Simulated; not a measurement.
Program: an electronic-structure code. Geometries: PBE0-D4/def2-TZVP. ΔE: electronic, gas phase. CCSD(T)/CBS is the MP2 limit (def2-TZVPP, def2-QZVPP) plus CCSD(T) − MP2 in def2-TZVPP, frozen cores. This one scheme is used for every species. Functionals use def2-TZVPP. def2 core potentials past Kr. For Sn outer-core shells are correlated without core-valence functions, which leaves a few kJ/mol of doubt a bond. One conformer a species, not always the lowest.

Reaction (formal exchange of groups at a B–N bond): `FBN[CH2][SnH3]` + `C#CC` → `C#CBF` + `CN[CH2][SnH3]`

```json
{"level": "r2SCAN-D4", "ΔE (kcal/mol)": "35.1"}
{"level": "PBE0-D4", "ΔE (kcal/mol)": "35.3"}
{"level": "ωB97X-V", "ΔE (kcal/mol)": "34.2"}
{"level": "PBE0", "ΔE (kcal/mol)": "35.3"}
{"level": "HF/def2-TZVPP", "ΔE (kcal/mol)": "33.5"}
{"level": "CCSD(T)/def2-TZVPP", "ΔE (kcal/mol)": "33.5"}
{"level": "MP2/def2-QZVPP", "ΔE (kcal/mol)": "34.5"}
{"level": "SCS-MP2/def2-QZVPP", "ΔE (kcal/mol)": "33.6"}
```

Task: What does CCSD(T)/CBS give? (Estimate.)

Result: The calculation gave: +33.9 kcal/mol. The listed levels differ from it by 1.2, 1.4, 0.3, 1.4, -0.4, -0.4, 0.6, -0.3 kcal/mol.

Largest T1 diagnostic among the species: 0.015.

CCSD(T)/CBS has its own doubt, a few kJ/mol and more with outer-core shells, so smaller differences from it don't rank the levels.

Wall-clock times of runs on species here (6 to 13 atoms): PBE0-D4/def2-TZVPP single point (4 runs), 0.75 to 6.5 s each; CCSD(T)/def2-TZVPP single point (4 runs), 7 s to 12 min each. They ran on 2 to 4 threads of Arm Neoverse N1 or Arm Neoverse V1 (where recorded). Some hosts were shared, so the times are rough. The program was a development build.
